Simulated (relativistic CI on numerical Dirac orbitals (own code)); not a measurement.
# Pu XLII: q coefficients

Computed by Dirac-Coulomb-Breit CI, separate exchange-only KLI orbitals for each configuration, derivatives by finite differences, unscaled Slater integrals, QED left out (own radial code, finite nucleus).

CI space (outside the closed core [Kr] 4d10): 4f⁷.

With x = (α/α₀)² − 1 an excitation energy changes as ω = ω₀ + qx; K = 2q/ω₀ is the relative enhancement. Terms are leading LS components, so labels can repeat.

Lowest level 4f⁷ ⁶P°7/2.

```tsv
Level	ω₀ (cm⁻¹)	q (cm⁻¹)	K
4f⁷ ⁸S°7/2	72720.1	67660	1.86
4f⁷ ⁴D°5/2	123313.9	78070	1.27
4f⁷ ⁴H°9/2	126028.6	68920	1.09
4f⁷ ⁴K°17/2	137780.5	68180	0.99
4f⁷ ⁴H°7/2	144387.7	107500	1.49
4f⁷ ⁶I°11/2	152918.8	79470	1.04
4f⁷ ⁶P°3/2	155383.2	104800	1.35
4f⁷ ⁴H°13/2	159621.6	77870	0.976
4f⁷ ⁶F°9/2	170387.3	83820	0.984
4f⁷ ⁶I°15/2	173976.7	96140	1.11
4f⁷ ⁴D°7/2	186600.4	137500	1.47
4f⁷ ⁶D°5/2	192811.8	101800	1.06
4f⁷ ⁶G°11/2	195564.1	83970	0.859
```

At this charge energies of transitions that change n are usually good to better than 1 %, and those within a shell (Δn = 0) to a few per cent.
